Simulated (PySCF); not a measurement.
Stepwise substitution at one centre (Si Br-C2H5). All species are isolated molecules in the gas phase. One relaxed conformer stands for each flexible species; it need not be the lowest. Strings in code marks are SMILES.

Method: PBE-D3(BJ)/def2-TZVP // B3LYP-D3(BJ)/def2-SVP run with PySCF. Excitations are Tamm–Dancoff values on a coarser integration grid. The basis has no diffuse functions, so Rydberg states are missing or too high.

```
species                                                                                             T1 excitation (TDA) (eV)  LUMO (eV)  HOMO (eV)
--------------------------------------------------------------------------------------------------  ------------------------  ---------  ---------
0 of 4 Br replaced by C2H5 (`Br[Si](Br)(Br)Br`)                                                                            –        [?]      -7.42
1 of 4 Br replaced by C2H5 (`Br[Si](CC)(Br)Br` (C–C–Si–Br torsion 60°))                                                 5.06      -1.89      -7.10
2 of 4 Br replaced by C2H5 (`[Si](Br)(CC)(CC)Br` (C–C–Si–Br torsion 64°, Br–Si–C–C torsion -178°))                      5.66      -0.95      -6.76
3 of 4 Br replaced by C2H5 (`CC[Si](Br)(CC)CC`)                                                                          [?]        [?]      -6.45
4 of 4 Br replaced by C2H5                                                                                              6.46          –      -6.39
```

Problem. What belongs in the gaps?

Solution. 
- 0 of 4 Br replaced by C2H5 (`Br[Si](Br)(Br)Br`), LUMO (eV): -2.78
- 3 of 4 Br replaced by C2H5 (`CC[Si](Br)(CC)CC`), T1 excitation (TDA) (eV): 6.10
- 3 of 4 Br replaced by C2H5 (`CC[Si](Br)(CC)CC`), LUMO (eV): -0.17
